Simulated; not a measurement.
Reactions of CH7BOSi, SMILES `B[SiH2]OC`.

Computed with an electronic-structure code on PBE0-D4/def2-TZVP structures; ΔE is electronic, products minus reactants. CCSD(T)/CBS is the MP2 limit (def2-TZVPP, def2-QZVPP) plus CCSD(T) − MP2 in def2-TZVPP, frozen cores. This one scheme is used for every species. For As, Ge outer-core shells are correlated without core-valence functions, which leaves a few kJ/mol of doubt a bond. Scalar relativity is left out up to krypton. One conformer a species, not always the lowest.

```json
{"reaction": "`B[SiH2]OC` + `CO[SiH2]N[SiH2]F` → `B[SiH2]N[SiH2]F` + `CO[SiH2]OC`", "CCSD(T)/CBS(def2) (eV)": "-0.01"}
{"reaction": "`B[SiH2]OC` → `OCB[SiH3]`", "CCSD(T)/CBS(def2) (eV)": "?"}
{"reaction": "`B[SiH2]OC` + `CCC(=O)O` → `B[SiH](O)OC` + `CCC=O`", "CCSD(T)/CBS(def2) (eV)": "-0.76"}
{"reaction": "`B[SiH2]OC` + `F[CH2][AlH][GeH3]` → `CO[SiH2]F` + `B[CH2][AlH][GeH3]`", "CCSD(T)/CBS(def2) (eV)": "-3.57"}
{"reaction": "`B[SiH2]OC` + `C=N` → `B[SiH2]N=C` + CH₃OH", "CCSD(T)/CBS(def2) (eV)": "0.56"}
{"reaction": "`B[SiH2]OC` + `NC1(F)CO1` → `B[SiH2]N` + `COC1(F)CO1`", "CCSD(T)/CBS(def2) (eV)": "0.39"}
{"reaction": "`B[SiH2]OC` + `C[AsH]C` → `B[SiH2][AsH]C` + dimethyl ether", "CCSD(T)/CBS(def2) (eV)": "?"}
{"reaction": "`B[SiH2]OC` + `[CH3][Al]([F])[CH2][SiH3]` → `B[SiH2]C[SiH3]` + `C[O][Al]([CH3])[F]`", "CCSD(T)/CBS(def2) (eV)": "?"}
{"reaction": "`B[SiH2]OC` + `CO[CH2][AlH][CH3]` → `B[CH2][AlH][CH3]` + `CO[SiH2]OC`", "CCSD(T)/CBS(def2) (eV)": "-2.99"}
{"reaction": "`B[SiH2]OC` → `BO[SiH2]C`", "CCSD(T)/CBS(def2) (eV)": "-2.79"}
```

Task: Fill in the missing values. (Best estimate.)

Result: the program gave: `B[SiH2]OC` → `OCB[SiH3]`: +0.82 eV; `B[SiH2]OC` + `C[AsH]C` → `B[SiH2][AsH]C` + dimethyl ether: +1.11 eV; `B[SiH2]OC` + `[CH3][Al]([F])[CH2][SiH3]` → `B[SiH2]C[SiH3]` + `C[O][Al]([CH3])[F]`: -0.42 eV.

Largest T1 diagnostic: 0.014, for `CCC(=O)O`.

Wall times of runs on species here (5 to 14 atoms): PBE0-D4/def2-TZVPP single point (26 runs), 0.8 to 6.5 s each on 2 to 4 threads, plus one NVIDIA H100 GPU for one of the runs; PBE0-D4/def2-TZVP vibrational analysis (17 runs), 11 s to 3.9 min each on 2 to 4 threads. They ran on various AMD EPYC, Arm Neoverse and Intel Xeon processors (where recorded). Some hosts and some GPUs were shared, and the program was a development build.
